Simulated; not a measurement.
Fractional charge and spin in the 6p shell of berkelium: the spin-up occupation runs from 2 to 3 and the spin-down occupation from 2 to 3; the fullest corner is Bk3+, [Hg] 5f(up 4, down 4) 6p(up 3, down 3). Method: scalar-relativistic Kohn-Sham, PBE, spin-polarised, spherical densities, finite nucleus; Fermi nuclear charge, rms radius of each element as measured or else 0.836 A^(1/3) + 0.57 fm; computed with a radial shooting solver on a logarithmic mesh with Libxc functionals. Energy (eV) above the fullest corner. The planes named below are the two flat planes that join the four corners, with an edge along up + down = one added electron.

down \ up,2,2.25,2.5,2.75,3
2,126.837,108.077,90.134,73.000,56.671
2.25,108.077,90.186,73.103,56.822,41.336
2.5,90.134,73.103,56.872,41.435,26.784
2.75,73.000,56.822,41.435,26.832,13.008
3,56.671,41.336,26.784,13.008,0.000

Corners above the fullest one (they belong to Bk4+ and the next ion): (up 3, down 2) 56.671 eV, (up 2, down 3) 56.671 eV, (up 2, down 2) 126.84 eV. With half an added electron in each spin the energy lies 0.201 eV from the planes, and with half an added electron in spin up alone -1.620 eV. The planes are only a guide here: the flat-plane condition holds for ground states with one frontier orbital, while this shell lies below other occupied shells, so the corners above the fullest one are inner-hole states and not the ground states of those ions.

Run times: 15 timed runs behind this needed 0.34 to 3.6 s of wall time each (median 0.35 s), on one thread (processor not recorded).
